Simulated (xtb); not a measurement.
xtb input (GFN2-xTB):

```bash
xtb mol.xyz --gfn 2 --sp --chrg 0 --uhf 2
```
mol.xyz:
```
7

Te    -0.00000000     0.00000000    -0.00000000
H      1.73838604     0.01355639     0.01815586
H     -1.73838604    -0.01355639    -0.01815586
H     -0.01350383     1.73847378    -0.00509791
H      0.01350383    -1.73847378     0.00509791
H     -0.01819499     0.00495645     1.73843142
H      0.01819499    -0.00495645    -1.73843142
```

Output:

```
           -------------------------------------------------
          |                Calculation Setup                |
           -------------------------------------------------

           -------------------------------------------------
          |                 G F N 2 - x T B                 |
           -------------------------------------------------

        Reference                      10.1021/acs.jctc.8b01176
      * Hamiltonian:
        H0-scaling (s, p, d)           1.850000    2.230000    2.230000
        zeta-weighting                 0.500000
      * Dispersion:
        s8                             2.700000
        a1                             0.520000
        a2                             5.000000
        s9                             5.000000
      * Repulsion:
        kExp                           1.500000    1.000000
        rExp                           1.000000
      * Coulomb:
        alpha                          2.000000
        third order                    shell-resolved
        anisotropic                    true
        a3                             3.000000
        a5                             4.000000
        cn-shift                       1.200000
        cn-exp                         4.000000
        max-rad                        5.000000

          ...................................................
          :                      SETUP                      :
          :.................................................:
          :  # basis functions                  16          :
          :  # atomic orbitals                  15          :
          :  # shells                            9          :
          :  # electrons                        12          :
          :  max. iterations                   250          :
          :  Hamiltonian                  GFN2-xTB          :
          :  restarted?                      false          :
          :  GBSA solvation                  false          :
          :  PC potential                    false          :
          :  electronic temp.          300.0000000     K    :
          :  accuracy                    1.0000000          :
          :  -> integral cutoff          0.2500000E+02      :
          :  -> integral neglect         0.1000000E-07      :
          :  -> SCF convergence          0.1000000E-05 Eh   :
          :  -> wf. convergence          0.1000000E-03 e    :
          :  Broyden damping             0.4000000          :
          :  net charge                          0          :
          :  unpaired electrons                  2          :
          ...................................................

 iter      E             dE          RMSdq      gap      omega  full diag
   1     -5.8151371 -0.581514E+01  0.496E+00    2.01       0.0  T
   2     -5.8054589  0.967822E-02  0.355E+00    3.13       1.0  T
   3     -5.6537840  0.151675E+00  0.324E+00    0.74       1.0  T
   4     -5.8188986 -0.165115E+00  0.458E-01    2.66       1.0  T
   5     -5.8212154 -0.231678E-02  0.798E-02    2.85       1.0  T
   6     -5.8212582 -0.428226E-04  0.134E-02    2.87       2.8  T
   7     -5.8212600 -0.184836E-05  0.109E-03    2.87      34.8  T
   8     -5.8212601 -0.126786E-07  0.153E-04    2.87     246.6  T
   9     -5.8212601 -0.237201E-09  0.361E-05    2.87    1047.1  T

   *** convergence criteria satisfied after 9 iterations ***

         #    Occupation            Energy/Eh            Energy/eV
      -------------------------------------------------------------
         1        2.0000           -0.8309792             -22.6121
         2        2.0000           -0.5108565             -13.9011
         3        2.0000           -0.5108565             -13.9011
         4        2.0000           -0.5108565             -13.9011
         5        1.5000           -0.4128272             -11.2336
         6        1.5000           -0.4128272             -11.2336
         7        1.0000           -0.1674354              -4.5561 (HOMO)
         8                         -0.0618919              -1.6842 (LUMO)
         9                         -0.0618919              -1.6842
        10                         -0.0618919              -1.6842
        11                          0.0853239               2.3218
        12                          0.0853239               2.3218
       ...                                ...                  ...
        15                          1.7284131              47.0325
      -------------------------------------------------------------
                  HL-Gap            0.1055435 Eh            2.8720 eV
             Fermi-level           -0.2637454 Eh           -7.1769 eV

 transition dipole moment (au) for excitation:           6           7
     X       Y       Z
  -0.0000   0.0000   0.0000  total (au/Debye):    0.000   0.000
 dE (eV)             :    6.677
 oscillator strength :  0.49873E-30

 SCC (total)                   0 d,  0 h,  0 min,  0.003 sec
 SCC setup                      ...        0 min,  0.000 sec (  4.251%)
 Dispersion                     ...        0 min,  0.000 sec (  1.842%)
 classical contributions        ...        0 min,  0.000 sec (  1.086%)
 integral evaluation            ...        0 min,  0.000 sec ( 11.818%)
 iterations                     ...        0 min,  0.001 sec ( 49.950%)
 molecular gradient             ...        0 min,  0.000 sec ( 14.468%)
 printout                       ...        0 min,  0.000 sec ( 16.218%)

         :::::::::::::::::::::::::::::::::::::::::::::::::::::
         ::                     SUMMARY                     ::
         :::::::::::::::::::::::::::::::::::::::::::::::::::::
         :: total energy              -5.807264007719 Eh    ::
         :: gradient norm              0.179515667445 Eh/a0 ::
         :: HOMO-LUMO gap              2.871985302197 eV    ::
         ::.................................................::
         :: SCC energy                -5.821259694384 Eh    ::
         :: -> isotropic ES            0.005883585982 Eh    ::
         :: -> anisotropic ES          0.000356877955 Eh    ::
         :: -> anisotropic XC          0.000421070205 Eh    ::
         :: -> dispersion             -0.002813691579 Eh    ::
         :: repulsion energy           0.013995686666 Eh    ::
         :: add. restraining           0.000000000000 Eh    ::
         :: total charge              -0.000000000000 e     ::
         :::::::::::::::::::::::::::::::::::::::::::::::::::::

           -------------------------------------------------
          |                Property Printout                |
           -------------------------------------------------

    * Orbital Energies and Occupations

         #    Occupation            Energy/Eh            Energy/eV
      -------------------------------------------------------------
         1        2.0000           -0.8309792             -22.6121
         2        2.0000           -0.5108565             -13.9011
         3        2.0000           -0.5108565             -13.9011
         4        2.0000           -0.5108565             -13.9011
         5        1.5000           -0.4128272             -11.2336
         6        1.5000           -0.4128272             -11.2336
         7        1.0000           -0.1674354              -4.5561 (HOMO)
         8                         -0.0618919              -1.6842 (LUMO)
         9                         -0.0618919              -1.6842
        10                         -0.0618919              -1.6842
        11                          0.0853239               2.3218
        12                          0.0853239               2.3218
        13                          0.0853239               2.3218
        14                          1.7284131              47.0325
Note: The following floating-point exceptions are signalling: IEEE_UNDERFLOW_FLAG IEEE_DENORMAL
normal termination of xtb
        15                          1.7284131              47.0325
      -------------------------------------------------------------
                  HL-Gap            0.1055435 Eh            2.8720 eV
             Fermi-level           -0.2637454 Eh           -7.1769 eV

     #   Z          covCN         q      C6AA      α(0)
     1  52 Te       5.530     0.183   407.087    37.290
     2   1 H        0.922    -0.031     3.647     2.987
     3   1 H        0.922    -0.031     3.647     2.987
     4   1 H        0.922    -0.031     3.647     2.987
     5   1 H        0.922    -0.031     3.647     2.987
     6   1 H        0.922    -0.031     3.647     2.987
     7   1 H        0.922    -0.031     3.647     2.987

 Mol. C6AA /au·bohr⁶  :        996.281860
 Mol. C8AA /au·bohr⁸  :      58949.457965
 Mol. α(0) /au        :         55.210503

Wiberg/Mayer (AO) data.
largest (>0.10) Wiberg bond orders for each atom

 ---------------------------------------------------------------------------
     #   Z sym  total        # sym  WBO       # sym  WBO       # sym  WBO
 ---------------------------------------------------------------------------
     1  52 Te   3.914 --     2 H    0.652     3 H    0.652     6 H    0.652
                             7 H    0.652     5 H    0.652     4 H    0.652
     2   1 H    0.788 --     1 Te   0.652
     3   1 H    0.788 --     1 Te   0.652
     4   1 H    0.788 --     1 Te   0.652
     5   1 H    0.788 --     1 Te   0.652
     6   1 H    0.788 --     1 Te   0.652
     7   1 H    0.788 --     1 Te   0.652
 ---------------------------------------------------------------------------

Topologies differ in total number of bonds
Writing topology from bond orders to xtbtopo.mol

molecular dipole:
                 x           y           z       tot (Debye)
 q only:        0.000      -0.000      -0.000
   full:        0.000      -0.000      -0.000       0.000
molecular quadrupole (traceless):
                xx          xy          yy          xz          yz          zz
 q only:       -0.000      -0.000       0.000       0.000       0.000       0.000
  q+dip:       -0.000      -0.000       0.000       0.000       0.000       0.000
   full:       -0.000      -0.000       0.000       0.000       0.000       0.000

           -------------------------------------------------
          | TOTAL ENERGY               -5.807264007719 Eh   |
          | GRADIENT NORM               0.179515667445 Eh/α |
          | HOMO-LUMO GAP               2.871985302197 eV   |
           -------------------------------------------------

------------------------------------------------------------------------
------------------------------------------------------------------------
 total:
 SCF:
```
